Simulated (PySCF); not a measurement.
## Heavy-atom effects in SMILES [SbH3], H3Sb

Numbering as in the mapped SMILES `[SbH3:1]`; H(Xn) means a hydrogen on atom n.

Level of theory for the GIAO shieldings: PBE0/pcJ-1 (dyall-v2z on Sb), gas phase, finite nuclei, PBE0-D3(BJ)/def2-SVP geometry (PySCF integrals, density fitting).

Equivalent atoms are averaged.

Isotropic shieldings, without relativity:
```tsv
atoms	σ (ppm)
Sb1	3386
H(Sb1)	28.26
```

Question: How do these values change with scalar relativity and with spin–orbit coupling?

Answer: 
```tsv
atoms	place against the nearest atom past Zn	scalar change	spin change	σ, full (ppm)
Sb1	itself	+6	+894	4286
H(Sb1)	bonded	-0.20	+2.56	30.62
```

Scalar change: spin-free X2C less non-relativistic. Spin change: spin–orbit X2C less spin-free X2C; at a heavy nucleus it also holds the spin-dependent field terms, which shield all compounds of the element alike (a few ppm at F already). At H(Sb1) (bonded): shielded by 2.56 ppm, so its chemical shift falls against a spin-free estimate.

Question: How much does spin–orbit coupling lower the total energy, and what happens to the HOMO–LUMO gap?

Answer: With screened-nuclear spin–orbit coupling the energy falls by 26.0 eV, nearly all of it in the cores of the heavy atoms; the gap goes from 7.42 to 7.32 eV.

Timing: 3 timed runs behind this (PBE0/pcJ-1 Sb:dyall-v2z NMR shielding; inputs of 4 atoms) needed 6.2 to 25 s of wall time each, on one thread of Arm Neoverse V2. The hosts were shared with other jobs.
